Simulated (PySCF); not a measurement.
CH₈AlO₂P, neutral, multiplicity 1. Atoms are numbered in the order given.

```xyz
13

Al     0.0664     0.3028     0.6641
C      2.0067     0.3396     0.8705
H      2.4548    -0.6674     0.9351
H      2.3131     0.8825     1.7824
H      2.4844     0.8584     0.0211
O     -0.9892    -0.5908     1.6962
H     -0.6943    -1.1386     2.4275
O     -0.6901     1.6466    -0.1271
H     -1.6121     1.8541     0.0536
P     -0.2180    -0.8746    -1.6458
H      0.1217    -2.1498    -2.1836
H      0.3090    -0.0834    -2.6984
H     -1.5749    -0.8565    -2.0595
```
Charge 0, spin multiplicity 1.

Geometry optimised at r2SCAN-D4/def2-SVP. The structure was generated by enumeration; whether it is a known compound was not checked. The values are those of a single conformer.

Method: B3LYP/pcSseg-1 in PySCF.

GIAO shieldings, no solvent; atoms listed in one row are averaged. δ = σ(ref) − σ: ¹³C against TMS (σ = 181.3 ppm); ¹H against TMS (σ = 31.68 ppm); ¹⁷O against H2O (σ = 333.8 ppm); ³¹P against PH3 (σ = 567.1 ppm), references at their B3LYP-D3(BJ)/def2-TZVP geometries, non-relativistic.

```json
[
 {"nucleus": "¹³C", "atoms": "C2", "count": "1", "δ (ppm)": "-10.5"},
 {"nucleus": "¹H", "atoms": "H11, H12, H13", "count": "3", "δ (ppm)": "3.15"},
 {"nucleus": "¹H", "atoms": "H7", "count": "1", "δ (ppm)": "1.37"},
 {"nucleus": "¹H", "atoms": "H9", "count": "1", "δ (ppm)": "1.19"},
 {"nucleus": "¹H", "atoms": "H3, H4, H5", "count": "3", "δ (ppm)": "-0.42"},
 {"nucleus": "¹⁷O", "atoms": "O8", "count": "1", "δ (ppm)": "44.7"},
 {"nucleus": "¹⁷O", "atoms": "O6", "count": "1", "δ (ppm)": "33.0"},
 {"nucleus": "³¹P", "atoms": "P10", "count": "1", "δ (ppm)": "42.8"}
]
```
